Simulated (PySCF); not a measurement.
C$_{4}$H$_{5}$, charge -1, singlet, at a GFN2-xTB geometry; DF-MP2/cc-pVDZ in PySCF.

Starting point, a job that works:

Input for PySCF:
```python
from pyscf import gto, scf, mp

mol = gto.Mole()
mol.atom = '''
    C     0.68137789    1.87285781    0.01645036
    C     0.62598176    0.50903898    0.00361301
    C    -0.52715454   -0.34290368   -0.00222848
    C    -0.54674012   -1.68664814   -0.01494501
    H    -0.39015689    2.28234825    0.02242338
    H     1.58137865   -0.03936154   -0.00345242
    H    -1.49125159    0.17262809    0.00454190
    H     0.36643243   -2.26759445   -0.02223715
    H    -1.46719257   -2.26209020   -0.01861500
'''
mol.basis = 'cc-pvdz'
mol.charge = -1
mol.verbose = 4
mol.build()

mf = scf.RHF(mol)
mf = mf.density_fit(auxbasis='def2-universal-jkfit')
mf.kernel()

pt = mp.MP2(mf, frozen=4)
pt.kernel()
print('E(MP2) = %.10f' % pt.e_tot)
```

It converges to -154.79694 Eh.

Edit:
```diff
-pt = mp.MP2(mf, frozen=4)
+pt = mp.MP2(mf)
 pt.kernel()
```

Q: What happens when this is run?

A: frozen was left out, so core electrons are correlated in a valence basis. The run ends without an error, but with the wrong result: -154.80668 Eh against -154.79694 Eh for the correct input (-6.11 kcal/mol). Signs: MP2 correlation energy -0.5453 Eh in place of -0.5356 Eh.

Edit:
```diff
-pt = mp.MP2(mf, frozen=4)
+pt = mf.MP2(frozen=4)
 pt.kernel()
```

Q: What happens when this is run?

A: frozen was passed through mf.MP2(...) on a density-fitted mean field. The run ends without an error, but with the wrong result: -154.80668 Eh against -154.79694 Eh for the correct input (-6.11 kcal/mol). Signs: MP2 correlation energy -0.5453 Eh in place of -0.5356 Eh.

Edit:
```diff
-pt = mp.MP2(mf, frozen=4)
+pt = mp.MP2(mf, frozen=[1, 2, 3, 4])
 pt.kernel()
```

Q: What does the program do after this edit?

A: The frozen orbitals were listed from 1, but PySCF counts from 0. The run ends without an error, but with the wrong result: -154.74467 Eh against -154.79694 Eh for the correct input (32.80 kcal/mol). Signs: MP2 correlation energy -0.4833 Eh in place of -0.5356 Eh.

Edit:
```diff
-pt = mp.MP2(mf, frozen=4)
+pt = mp.MP2(mf)
 pt.kernel()
+pt.frozen = 4
 print('E(MP2) = %.10f' % pt.e_tot)
```

Q: What happens when this is run?

A: frozen was set behind kernel(). The run ends without an error, but with the wrong result: -154.80668 Eh against -154.79694 Eh for the correct input (-6.11 kcal/mol). Signs: MP2 correlation energy -0.5453 Eh in place of -0.5356 Eh.
